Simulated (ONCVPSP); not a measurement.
## Building the ONCV potential for astatine (LDA (Perdew-Wang 92), fully relativistic).

ONCVPSP 4.0.1 input, shortened (lines: element, Z, core and valence counts, functional; n l f; lmax; l rc ep ncon nbas qcut; lloc lpopt rc5 dvloc0; l nproj debl; icmod fcfact rcfact), LDA (Perdew-Wang 92), fully relativistic:

```
  At 85.00   13    2  -001012      upf
    1    0    2.00
    2    0    2.00
    2    1    6.00
    3    0    2.00
    3    1    6.00
    3    2   10.00
    4    0    2.00
    4    1    6.00
    4    2   10.00
    4    3   14.00
    5    0    2.00
    5    1    6.00
    5    2   10.00
    6    0    1.00
    6    1    6.00
    2
    0    1.45    0.00    4    8    4.00
    1    2.30    0.00    3    6    3.70
    2    2.40    0.15    4    8    4.20
    4    5    1.05    0.00
    0    3    0.90
    1    2    2.70
    2    2    1.10
    0    0.00    0.00
```

Open shells are filled in proportion to 2j + 1.

All-electron outer shells of the reference configuration (LDA (PZ), scalar-relativistic, ld1.x):

```
shell  level (eV)  outermost node (bohr)  outermost maximum (bohr)
   5p     -118.55                   0.46                      0.81
   5d      -41.27                   0.49                      0.97
   6s      -20.62                   0.93                      1.70
   6p       -7.46                   1.07                      2.13
```

Q: Does the generator finish with these settings?

A: No. ONCVPSP 4.0.1 stopped with "optimize: ERROR ps0norm > uunorm, code will stop": the continuity conditions at rc already need more norm inside rc than the all-electron wave has, so norm conservation cannot be met. It happened in the s channel.

Cost: the ONCVPSP run behind this lasted 0.3 s of wall time on one thread (processor not recorded).
